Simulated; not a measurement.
Born–Oppenheimer molecular dynamics of CH$_{6}$BClSSi (11 atoms, charge 0, multiplicity 1). It starts from a relaxed structure.

Theory: RKS PBE0-D4/STO-3G.

```
ensemble        : NVT, Nosé–Hoover chain
time step       : 0.5 fs
steps asked     : 250
set temperature : 1000 K
thermostat      : time constant 100 fs, chain length 3 (defaults)
seed            : 147280
```

Frames 10 fs apart, positions in Å, forces in eV/Å.

Velocities at 5.0 fs (Å/ps):

```
S -5.45 0.20 1.42
Si 1.62 3.04 0.99
B 6.60 -12.42 3.30
C 3.09 4.31 1.05
Cl -2.21 -2.56 -2.55
H 0.81 -12.66 -7.81
H 51.21 18.07 10.18
H 1.94 34.83 -2.25
H 21.40 19.71 1.99
H -5.72 17.03 -3.52
H 28.77 3.87 -29.65
```

```xyz
11
Properties=species:S:1:pos:R:3:forces:R:3 time_fs=5.0 energy_less_start_eV=0.539 T=538
S -2.188 0.969 0.595 0.90 0.23 -0.62
Si -1.113 -0.060 -0.939 0.58 -1.72 0.33
B 0.764 -0.637 -0.394 -2.07 0.83 -2.76
C 1.185 -0.496 1.027 1.22 -0.38 3.52
Cl 1.737 1.148 0.417 0.46 1.42 -0.41
H -1.234 1.938 0.519 -0.39 0.17 0.43
H -0.819 0.760 -2.113 -0.75 -0.17 0.07
H -1.968 -1.270 -1.165 0.78 1.05 -0.35
H 1.594 -0.862 -1.201 -0.38 -0.62 0.21
H 2.091 -0.983 1.419 0.03 -0.22 -0.04
H 0.540 -0.214 1.882 -0.40 -0.58 -0.40
11
Properties=species:S:1:pos:R:3:forces:R:3 time_fs=15.0 energy_less_start_eV=0.394 T=667
S -2.229 0.971 0.598 0.99 -0.03 -0.48
Si -1.069 -0.036 -0.920 -0.92 -1.59 -0.29
B 0.749 -0.715 -0.433 0.47 0.78 1.58
C 1.256 -0.485 1.099 -0.96 -1.27 -1.35
Cl 1.722 1.145 0.386 0.24 0.87 -0.05
H -1.331 2.000 0.663 -0.35 -0.26 0.10
H -0.732 0.871 -1.970 -0.25 0.49 -0.46
H -2.017 -1.077 -1.507 1.25 1.09 0.70
H 1.616 -1.031 -1.173 -0.61 -0.29 -0.03
H 2.167 -0.976 1.486 -0.24 0.13 0.05
H 0.454 -0.324 1.841 0.39 0.08 0.24
11
Properties=species:S:1:pos:R:3:forces:R:3 time_fs=25.0 energy_less_start_eV=0.579 T=517
S -2.250 0.963 0.588 -0.35 -0.72 0.28
Si -1.021 -0.014 -0.903 -0.69 1.09 0.07
B 0.735 -0.733 -0.384 -0.30 -0.26 0.94
C 1.269 -0.550 1.115 -0.08 0.38 -0.78
Cl 1.714 1.163 0.353 0.11 -0.86 0.35
H -1.510 2.062 0.896 0.36 -0.41 -0.53
H -0.917 1.051 -1.849 0.79 0.40 -0.43
H -1.809 -0.900 -1.732 -0.15 -0.44 0.66
H 1.244 -1.454 -1.160 0.61 0.44 0.14
H 2.201 -0.966 1.556 -0.15 -0.01 -0.64
H 0.541 -0.395 1.928 -0.15 0.39 -0.05
11
Properties=species:S:1:pos:R:3:forces:R:3 time_fs=35.0 energy_less_start_eV=0.537 T=568
S -2.277 0.932 0.581 0.76 -0.06 -0.25
Si -0.989 0.049 -0.892 0.67 1.38 1.02
B 0.690 -0.768 -0.286 -1.36 0.04 -1.66
C 1.258 -0.576 1.089 1.90 1.39 0.58
Cl 1.710 1.163 0.327 0.37 -1.06 0.18
H -1.362 1.921 0.773 -0.33 -0.05 0.17
H -0.612 1.154 -1.786 -0.32 -0.68 -0.08
H -1.703 -0.981 -1.479 -1.13 -1.03 -1.17
H 1.257 -1.496 -1.001 0.31 0.24 -0.25
H 2.242 -1.041 1.305 -0.40 0.10 0.49
H 0.675 -0.250 1.937 -0.46 -0.27 0.96
11
Properties=species:S:1:pos:R:3:forces:R:3 time_fs=45.0 energy_less_start_eV=0.701 T=445
S -2.289 0.896 0.568 0.67 0.74 -0.04
Si -0.976 0.110 -0.875 -0.39 -0.44 -1.35
B 0.587 -0.807 -0.280 1.99 1.20 1.92
C 1.308 -0.496 1.131 -0.07 -1.51 -1.46
Cl 1.715 1.136 0.308 0.43 -0.21 0.68
H -1.358 1.856 0.808 -0.43 0.16 0.46
H -0.435 0.970 -1.965 -0.78 -0.18 0.79
H -1.766 -0.895 -1.481 -0.56 -0.49 -0.69
H 1.394 -1.248 -0.979 -0.16 -0.66 -0.79
H 2.220 -1.087 1.348 0.12 0.57 -0.30
H 0.779 -0.380 2.061 -0.81 0.83 0.78
11
Properties=species:S:1:pos:R:3:forces:R:3 time_fs=55.0 energy_less_start_eV=0.735 T=439
S -2.289 0.878 0.555 -1.55 0.25 0.78
Si -0.994 0.125 -0.890 -0.46 -0.74 -1.32
B 0.633 -0.777 -0.210 -0.99 1.11 -1.01
C 1.320 -0.475 1.157 1.03 -0.62 -0.92
Cl 1.733 1.104 0.302 0.48 1.19 -0.58
H -1.643 1.897 1.161 0.67 -0.07 -0.39
H -0.625 1.042 -1.972 0.24 0.12 0.65
H -1.905 -0.727 -1.705 0.68 0.12 0.98
H 1.138 -1.274 -1.121 0.98 -0.69 0.19
H 2.335 -0.853 1.360 -0.39 -0.62 0.43
H 0.772 -0.172 2.025 -0.71 -0.05 1.19
11
Properties=species:S:1:pos:R:3:forces:R:3 time_fs=65.0 energy_less_start_eV=0.598 T=590
S -2.323 0.872 0.565 -0.61 -0.08 0.56
Si -1.015 0.127 -0.923 -0.86 -1.70 0.84
B 0.666 -0.694 -0.232 0.18 -0.84 0.57
C 1.327 -0.483 1.202 -0.62 -0.13 -1.04
Cl 1.766 1.098 0.284 0.97 0.11 0.00
H -1.508 1.765 1.174 0.28 -0.11 -0.28
H -0.644 1.285 -1.649 0.21 0.36 -1.08
H -1.933 -0.859 -1.625 1.25 1.18 0.37
H 1.255 -1.539 -0.799 0.05 0.52 -0.69
H 2.228 -1.008 1.570 0.04 0.11 -0.53
H 0.724 -0.176 2.026 -0.89 0.56 1.26
11
Properties=species:S:1:pos:R:3:forces:R:3 time_fs=75.0 energy_less_start_eV=0.490 T=722
S -2.371 0.866 0.591 0.96 -0.52 -0.79
Si -1.028 0.125 -0.929 -0.21 -1.75 0.25
B 0.699 -0.662 -0.239 -0.37 0.29 0.37
C 1.239 -0.474 1.253 0.50 -0.25 -2.80
Cl 1.825 1.098 0.265 0.25 -0.79 0.82
H -1.236 1.498 0.949 -0.23 0.64 0.84
H -0.660 1.249 -1.723 0.08 0.43 -0.53
H -1.686 -0.869 -1.789 0.11 0.53 0.33
H 1.426 -1.363 -0.873 -0.58 0.48 0.04
H 2.114 -1.096 1.488 0.30 0.33 0.36
H 0.683 -0.148 2.104 -0.82 0.62 1.10
11
Properties=species:S:1:pos:R:3:forces:R:3 time_fs=85.0 energy_less_start_eV=0.634 T=645
S -2.389 0.851 0.601 0.47 -0.42 -0.77
Si -1.035 0.101 -0.927 0.63 1.78 0.71
B 0.677 -0.594 -0.227 -0.95 0.77 -1.78
C 1.142 -0.449 1.228 2.21 0.63 -1.07
Cl 1.895 1.081 0.265 -0.39 -0.04 0.65
H -1.386 1.521 1.223 -0.07 -0.04 -0.06
H -0.723 1.137 -1.924 0.09 0.08 0.79
H -1.567 -0.781 -1.857 -1.20 -1.57 -0.43
H 1.333 -1.013 -1.104 0.17 -0.80 0.67
H 2.082 -0.869 1.585 0.22 -0.85 0.31
H 0.595 -0.014 2.037 -1.20 0.45 0.98
11
Properties=species:S:1:pos:R:3:forces:R:3 time_fs=95.0 energy_less_start_eV=0.712 T=638
S -2.392 0.824 0.591 -0.77 -0.41 -0.13
Si -1.053 0.088 -0.925 -0.61 3.28 0.57
B 0.618 -0.483 -0.313 3.17 -2.20 1.62
C 1.140 -0.360 1.205 -1.68 0.12 -2.25
Cl 1.959 1.061 0.281 0.10 0.16 0.34
H -1.641 1.521 1.473 0.71 -0.09 -0.45
H -0.719 1.252 -1.807 -0.62 -1.09 0.11
H -1.810 -0.956 -1.483 -0.47 -0.65 -0.87
H 1.309 -1.222 -0.920 -0.32 0.36 -0.29
H 1.824 -0.981 1.762 0.97 -0.48 -0.01
H 0.356 0.032 1.817 -0.47 0.98 1.36
11
Properties=species:S:1:pos:R:3:forces:R:3 time_fs=105.0 energy_less_start_eV=0.564 T=824
S -2.411 0.788 0.581 0.19 0.72 1.09
Si -1.106 0.121 -0.907 0.23 -0.80 -1.38
B 0.721 -0.500 -0.315 -2.76 -0.11 -1.43
C 1.036 -0.269 1.155 0.44 -0.10 0.07
Cl 2.031 1.047 0.305 0.75 0.50 -0.65
H -1.434 1.406 1.305 -0.38 0.03 -0.08
H -1.042 1.100 -2.015 -0.04 -0.53 0.46
H -1.946 -1.025 -1.331 0.94 0.52 -0.31
H 1.246 -1.358 -0.942 0.28 0.61 0.41
H 1.704 -0.981 1.566 1.31 -0.89 1.30
H 0.470 0.284 1.888 -0.95 0.05 0.52
11
Properties=species:S:1:pos:R:3:forces:R:3 time_fs=115.0 energy_less_start_eV=0.847 T=633
S -2.432 0.766 0.596 0.32 0.47 0.72
Si -1.148 0.140 -0.921 0.11 -3.97 -1.92
B 0.650 -0.518 -0.364 0.33 0.84 1.31
C 0.982 -0.230 1.185 0.00 0.92 -2.27
Cl 2.122 1.046 0.315 -0.82 -0.03 0.20
H -1.363 1.403 1.154 -0.61 0.12 0.28
H -1.344 0.848 -2.115 0.44 1.45 -0.81
H -1.675 -1.152 -1.557 0.30 1.18 1.33
H 1.453 -1.221 -0.907 -0.99 0.32 0.08
H 1.699 -0.789 1.711 1.36 -1.71 1.14
H 0.333 0.290 1.892 -0.44 0.40 -0.05
```

Of the whole run (125 fs, mean temperature of the second half 670 K): The conserved energy stayed within 0.51 meV per atom of its start (net change 0.34 meV per atom), so the integration is sound. The mean temperature of the second half is 33 % below the set value. A run of 0.12 ps of so small a system gives no equilibrium averages. Limits of this set-up: minimal basis.

Run time: 6.7 min on 1 thread of Arm Neoverse V2 (shared host), peak memory 0.098 GiB.
